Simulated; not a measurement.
Reactions of C$_{2}$H$_{7}$FOSSi, SMILES `CO[SiH](F)SC`.

Calculated with an electronic-structure code (gas phase, PBE0-D4/def2-TZVP geometries, no zero-point term in ΔE). CBS: MP2 limit from def2 TZ/QZ plus the TZ coupled-cluster correction, frozen cores. This one scheme is used for every species, atoms too. Functionals use def2-TZVPP. B3LYP here is the variant with VWN-RPA as its local correlation; programs differ in this. Open shells (•) are unrestricted, without spin–orbit coupling. Spin–orbit coupling would lower the free atoms: a little for C, F, O, S, Si. For Ge outer-core shells are correlated without core-valence functions, so the limit isn't a true one: a few kJ/mol of doubt a bond, and 10 to 20 or more in all where bonds break to atoms. Scalar relativity is left out up to krypton. Each species was taken in one conformer, which may not be the lowest.

```
                                                             reaction  B3LYP-D4 (kcal/mol)  PBE0-D4 (kcal/mol)  PBE-D4 (kcal/mol)
`CO[SiH](F)SC` + `[BH2][GeH2][Cl]` → `B[SiH](F)OC` + `C[S][GeH2][Cl]`                  7.8                 8.2                7.8
             `CO[SiH](F)SC` + `O[SiH3]` → `CO[SiH](F)O[SiH3]` + CH₃SH                -17.7               -15.0              -13.1
                    `CO[SiH](F)SC` → 2 C• + F• + 7 H• + O• + S• + Si•               1180.3              1180.6             1200.2
                      `CO[SiH](F)SC` + `FCS` → `CSCF` + `CS[SiH](O)F`                -11.5               -13.1              -13.2
                             `CO[SiH](F)SC` + H₂ → `CO[SiH2]SC` + H–F                 31.9                29.5               29.7
                      `CO[SiH](F)SC` + CH₃OH → `CO[SiH](F)OC` + CH₃SH                -13.3               -10.8               -9.6
                   `CO[SiH](F)SC` + SiH₄ → `CS[SiH](F)[SiH3]` + CH₃OH                 28.7                24.8               23.0
           `CO[SiH](F)SC` + `O[SiH2]F` → `CO[SiH](F)O[SiH2]F` + CH₃SH                -17.1               -14.3              -12.4
                         `CO[SiH](F)SC` + NH₃ → `CS[SiH](N)F` + CH₃OH                 10.8                 9.5                9.5
                   `CO[SiH](F)SC` → `[CH2]` (triplet) + `CS[SiH](O)F`                 90.8                90.4               92.7
```

Task: Give the CCSD(T)/CBS values in the same order. (Estimate.)

Result: the program gave: 8.7, -17.5, 1186.6, -13.3, 31.0, -13.0, 28.7, -16.7, 10.6, 90.7 kcal/mol.

Largest T1 diagnostic: 0.012, for `CS[SiH](F)[SiH3]`.

Wall-clock times of runs on species here (2 to 13 atoms): PBE-D4/def2-TZVPP single point (22 runs), 0.1 to 10 s each on 2 to 4 threads, plus one NVIDIA H100 GPU for 5 of the runs; B3LYP-D4/def2-TZVPP single point (22 runs), 0.1 to 11 s each on 2 to 4 threads, plus one NVIDIA H100 GPU for 5 of the runs; CCSD(T)/def2-TZVPP single point (22 runs), 0.1 s to 3.3 min each on 2 to 4 threads, plus one NVIDIA H100 GPU for 5 of the runs; PBE0-D4/def2-TZVP vibrational analysis (15 runs), 0.15 s to 2.5 min each on 2 to 4 threads, plus one NVIDIA H100 GPU for one of the runs. They ran on various AMD EPYC, Arm Neoverse and Intel Xeon processors (where recorded). Some hosts and some GPUs were shared, and the program was a development build.
